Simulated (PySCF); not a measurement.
[Fe(CN)3]- holds Fe(II), d6, at total charge -1. The structure is a model geometry with rigid ligands and bond lengths from ionic radii, not a minimum; coordination trigonal planar, point group D3h, metal–donor distances 1.83 Å.

Method (PySCF 2.14, density fitting): CASSCF(6,5) with orbitals averaged over all microstates of the shell, strongly contracted NEVPT2 on the averaged canonical orbitals; basis x2c-TZVPall on the metal, x2c-SVPall elsewhere; spin-free X2C; IEF-PCM water; spin-orbit coupling by state interaction with the mean-field operator over all roots.

CASSCF energies above the lowest CASSCF root:

```csv
state,CASSCF / cm⁻¹
5E'',0
5A1',596
5E',6492
3E'',18900
3E',19100
3A1'',19642
3A2'',19694
3A2',19837
3E',20961
3E'',21122
3E'',21562
3E'',22571
3E',24082
3A2',24319
3A2'',24936
3A1'',25875
3A1',26141
3A2',26847
1E',28310
1E'',29157
1A1',29608
1E'',30686
```

Question: How does dynamic correlation (SC-NEVPT2) move these states?

Answer: 
```tsv
state	NEVPT2 / cm⁻¹	shift / cm⁻¹
5E''	0	0
5A1'	850	+254
5E'	8252	+1760
3E''	17410	-1490
3E'	15242	-3858
3A1''	17314	-2329
3A2''	17337	-2357
3A2'	17998	-1840
3E'	19769	-1191
3E''	19944	-1178
3E''	18130	-3432
3E''	19535	-3036
3E'	22552	-1531
3A2'	21788	-2531
3A2''	22266	-2671
3A1''	23018	-2857
3A1'	24056	-2085
3A2'	25783	-1064
1E'	25901	-2409
1E''	27151	-2006
1A1'	26152	-3456
1E''	27471	-3215
```

The geometry is a model, and the complex may not exist in this form. The ground state is orbitally degenerate in this regular structure, which would distort (Jahn–Teller). NEVPT2 lifts 5E' from 6492 to 8252 cm⁻¹; on the d shell alone such lifts tend to overshoot. Gaps between spin states lean to high spin in this active space.

Time and hardware: the PySCF run behind this (7 atoms in its input) took 12 s (wall time) on one thread of Arm Neoverse V1, with a peak memory of 0.32 GiB. The host was shared, so the time is rough.
